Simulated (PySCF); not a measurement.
Substituent chemical shifts

Parent skeleton `[CH2:1]=[CH:2][SiH:3]([OH:4])[N:5]([CH3:6])[CH3:7]`; one hydrogen on atom 6 is replaced by X. Hydrogens on one atom are averaged.

All values are calculated (PySCF 2.14): GFN2-xTB geometry, σ from GIAO-PBE0/pcSseg-1. Rapidly exchanging positions averaged, non-relativistic Hamiltonian, in vacuum, a single conformation.

Chemical shifts δ = σref − σ; $^{13}$C (186.93 ppm), $^{29}$Si (349.16 ppm), $^{1}$H (31.72 ppm) vs TMS; H2O for $^{17}$O (336.08 ppm); $^{15}$N (267.73 ppm) vs NH3, all at this level.

Problem. Give δ (ppm) for X = CH=NMe, CH2CN, CH2NH2, vinyl, C2H5, CH3, CH2SiH3, ethynyl.

Solution. 
```
      X                     SMILES     C1     C2    Si3    O4    N5    C6    C7  H(C1)  H(C2)
 CH=NMe   C=C[Si@@H](O)N(C)C/C=N/C  138.8  146.8  -27.6  39.4  36.7  57.6  37.0   6.14   6.42
  CH2CN      C=C[Si@H](O)N(C)CCC#N  141.2  142.9  -31.5  29.2  58.0  52.1  37.5   6.27   6.36
 CH2NH2        C=C[Si@H](O)N(C)CCN  141.2  150.0  -28.9  60.9  38.4  55.0  37.9   6.22   6.44
  vinyl       C=CCN(C)[Si@H](O)C=C  142.6  145.9  -26.6  37.9  44.9  55.2  34.5   6.28   6.29
   C2H5       C=C[Si@@H](O)N(C)CCC  141.5  145.8  -32.3  40.0  50.1  57.0  35.5   6.36   6.46
    CH3         C=C[Si@H](O)N(C)CC  143.4  145.9  -28.6  32.0  38.4  47.5  33.8   6.34   6.32
CH2SiH3  C=C[Si@@H](O)N(C)CC[SiH3]  142.4  145.6  -25.5  37.2  55.5  51.2  34.2   6.31   6.32
ethynyl      C#CCN(C)[Si@@H](O)C=C  140.6  142.0  -30.6  31.6  45.8  40.7  35.3   6.28   6.65
```

Problem. Which position responds most, and to which substituents?

Solution. O4: from 29.2 ppm with CH2CN to 60.9 ppm with CH2NH2.

Experimental scales use liquid or dissolved standards, which lie at an offset from isolated H2O (liquid H2O: subtract about 36 ppm) and NH3 (liquid NH3: subtract about 20 ppm). Unscaled 15N shifts of sp2 nitrogen come out 20 to 40 ppm too high even then.

Timing: 8 timed runs behind this (PBE0/pcSseg-1 NMR shielding; inputs of 20 to 24 atoms) took 75 s to 2.1 min of wall time each (median 98 s), on one thread of Arm Neoverse N1. The hosts were shared with other jobs, which can slow a run.
